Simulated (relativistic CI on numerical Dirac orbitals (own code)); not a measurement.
**Fr2+: computed level list**

Calculated at this level of theory: Dirac-Coulomb-Breit CI, KLI orbitals optimised for each configuration, QED by a radiative potential, valence Slater integrals scaled by 0.85, P86 correlation energy added to each configuration (own radial code, finite nucleus).

CI space (outside the closed core [Xe] 4f14 5d10): 6s²6p⁵, 6s²6p⁴6d, 6s6p⁶, 6s²6p⁴6f, 6s²6p⁴7s, 6s²6p⁴7p, 6s6p⁵6d, 6s²6p⁴5f, 6s²6p⁴8s, 6s²6p⁴7d, 6s²6p⁴8p, 6s²6p⁴5g, 6s²6p⁴8d. Double excitations out of closed p, d and f shells are left out; levels of such configurations are missing from the list, as are those of other unlisted configurations, and high levels can miss mixing partners.

The lowest level is 6s²6p⁵ ²P°3/2, with 99 % of that term; Hund's rules for 6s²6p⁵ give ²P° with J = 3/2, in agreement.

| No. | Configuration | Term | J | E (cm⁻¹) | % | jj configuration (%) |
| --- | --- | --- | --- | --- | --- | --- |
| 1 | 6s²6p⁵ | ²P° | 3/2 | 0.0 | 99 | 6p3/2^3 (99) |
| 2 | 6s²6p⁵ | ²P° | 1/2 | 40067.9 | 98 | 6p1/2 6p3/2^4 (98) |
| 3 | 6p⁴(3P)7s | ⁴P | 5/2 | 113477.1 | 45 | 6p3/2^2 7s (55) |
| 4 | 6p⁴(3P)6d | ⁴D | 3/2 | 113574.1 | 44 | 6p3/2^2 6d3/2 (97) |
| 5 | 6p⁴(3P)6d | ⁴D | 5/2 | 113860.6 | 34 | 6p3/2^2 6d3/2 (49) |
| 6 | 6p⁴(3P)6d | ⁴D | 7/2 | 114641.0 | 59 | 6p3/2^2 6d5/2 (76) |
| 7 | 6p⁴(1D)6d | ²P | 1/2 | 114859.7 | 44 | 6p3/2^2 6d3/2 (79) |
| 8 | 6p⁴(3P)7s | ²P | 3/2 | 115657.7 | 47 | 6p3/2^2 7s (82) |
| 9 | 6p⁴(3P)6d | ⁴F | 9/2 | 117575.9 | 75 | 6p3/2^2 6d5/2 (99) |
| 10 | 6p⁴(1D)6d | ²S | 1/2 | 117646.8 | 29 | 6p3/2^2 6d5/2 (65) |
| 11 | 6p⁴(3P)6d | ²F | 7/2 | 119814.2 | 54 | 6p3/2^2 6d3/2 (79) |
| 12 | 6p⁴(1S)6d | ²D | 3/2 | 127641.5 | 44 | 6p3/2^2 6d3/2 (52) |
| 13 | 6p⁴(1S)7s | ²S | 1/2 | 129459.0 | 44 | 6p3/2^2 7s (83) |
| 14 | 6p⁴(1S)6d | ²D | 5/2 | 131386.8 | 37 | 6p3/2^2 6d5/2 (89) |
| 15 | 6p⁴(1S)6d | ²D | 3/2 | 134485.0 | 35 | 6p3/2^2 6d5/2 (47) |
| 16 | 6p⁴(1S)6d | ²D | 5/2 | 135706.6 | 41 | 6p3/2^2 6d5/2 (73) |
| 17 | 6p⁴(3P)7p | ⁴P° | 3/2 | 140697.9 | 40 | 6p3/2^2 7p1/2 (98) |
| 18 | 6p⁴(3P)7p | ²D° | 5/2 | 141445.1 | 32 | 6p3/2^2 7p1/2 (97) |
| 19 | 6p⁴(3P)7p | ²P° | 1/2 | 146820.9 | 61 | 6p3/2^2 7p3/2 (87) |
| 20 | 6p⁴(3P)7p | ²D° | 5/2 | 147255.4 | 50 | 6p3/2^2 7p3/2 (97) |
| 21 | 6p⁴(3P)7p | ⁴D° | 7/2 | 147523.2 | 75 | 6p3/2^2 7p3/2 (99) |
| 22 | 6s6p⁶ | ²S | 1/2 | 147898.6 | 35 | 6p1/2 6p3/2^3 6d3/2 (37) |
| 23 | 6p⁴(3P)6d | ⁴D | 1/2 | 150535.1 | 71 | 6p1/2 6p3/2^3 6d3/2 (88) |
| 24 | 6p⁴(3P)7p | ²P° | 3/2 | 152437.5 | 49 | 6p3/2^2 7p3/2 (97) |
| 25 | 6p⁴(3P)7s | ⁴P | 3/2 | 153118.6 | 43 | 6p1/2 6p3/2^3 7s (50) |
| 26 | 6p⁴(1S)7p | ²P° | 1/2 | 154225.8 | 48 | 6p3/2^2 7p1/2 (83) |
| 27 | 6p⁴(3P)7s | ⁴P | 3/2 | 155235.2 | 31 | 6p1/2 6p3/2^3 6d3/2 (47) |
| 28 | 6p⁴(3P)5f | ⁴F° | 7/2 | 155784.2 | 64 | 6p3/2^2 5f5/2 (61) |
| 29 | 6p⁴(3P)5f | ⁴F° | 5/2 | 155798.0 | 52 | 6p3/2^2 5f5/2 (96) |
| 30 | 6p⁴(3P)6d | ⁴F | 7/2 | 156135.6 | 48 | 6p1/2 6p3/2^3 6d5/2 (98) |
| 31 | 6p⁴(3P)5f | ⁴F° | 9/2 | 156419.6 | 61 | 6p3/2^2 5f7/2 (87) |
| 32 | 6p⁴(1D)5f | ²D° | 3/2 | 157186.1 | 44 | 6p3/2^2 5f5/2 (84) |
| 33 | 6p⁴(1D)6d | ²D | 5/2 | 158031.7 | 26 | 6p1/2 6p3/2^3 6d5/2 (40) |
| 34 | 6p⁴(3P)7s | ²P | 1/2 | 158329.4 | 63 | 6p1/2 6p3/2^3 7s (92) |
| 35 | 6p⁴(3P)5f | ⁴G° | 11/2 | 159961.1 | 73 | 6p3/2^2 5f7/2 (100) |
| 36 | 6p⁴(1S)7p | ²P° | 3/2 | 160679.7 | 51 | 6p3/2^2 7p3/2 (91) |
| 37 | 6p⁴(3P)5f | ⁴D° | 1/2 | 161644.6 | 70 | 6p3/2^2 5f5/2 (96) |
| 38 | 6p⁴(3P)6d | ²P | 3/2 | 161788.1 | 49 | 6p1/2 6p3/2^3 6d5/2 (71) |
| 39 | 6p⁴(3P)6d | ²F | 5/2 | 162019.3 | 60 | 6p1/2 6p3/2^3 6d3/2 (61) |
| 40 | 6p⁴(3P)5f | ²G° | 9/2 | 162196.5 | 49 | 6p3/2^2 5f5/2 (91) |
| 41 | 6p⁴(1D)6d | ²G | 7/2 | 163293.4 | 63 | 6p1/2 6p3/2^3 6d3/2 (99) |
| 42 | 6p⁴(1D)7s | ²D | 5/2 | 163608.0 | 33 | 6p1/2 6p3/2^3 6d5/2 (47) |
| 43 | 6p⁴(1D)6d | ²G | 9/2 | 163764.8 | 75 | 6p1/2 6p3/2^3 6d5/2 (99) |
| 44 | 6p⁴(3P)5f | ⁴D° | 3/2 | 163999.9 | 37 | 6p3/2^2 5f7/2 (79) |
| 45 | 6p⁴(1D)7s | ²D | 3/2 | 164705.5 | 60 | 6p1/2 6p3/2^3 7s (78) |

Energies count from the lowest computed level; ° marks odd parity. Percentages are summed over parent terms; the parents shown are those of the largest component, closed shells are left out there. Filled j subshells are mostly left out of the jj labels.

The mean weight of the leading LS term, summed over parents, in these 45 levels is 52 %, and that of the leading jj configuration (from the same eigenvectors) 79 %, so jj coupling describes them better and the LS labels are nominal.

Correlation outside the listed configurations is missing or only estimated: errors of thousands of cm⁻¹ between configurations and terms are usual at this charge. Rates and lifetimes follow the computed energies and can be off by large factors. The fine structure of a lone outer electron comes out too small, for d and f at times inverted, and misplaced configurations move strength between like terms.

LS names give the leading component of a level, which can be under half, so a name can repeat, a term be missing and a line seem to break the LS rules.

Time and hardware: the run behind this took 2.6 s of wall time on one thread of Arm Neoverse N1. The host was shared with other jobs, which can slow a run.
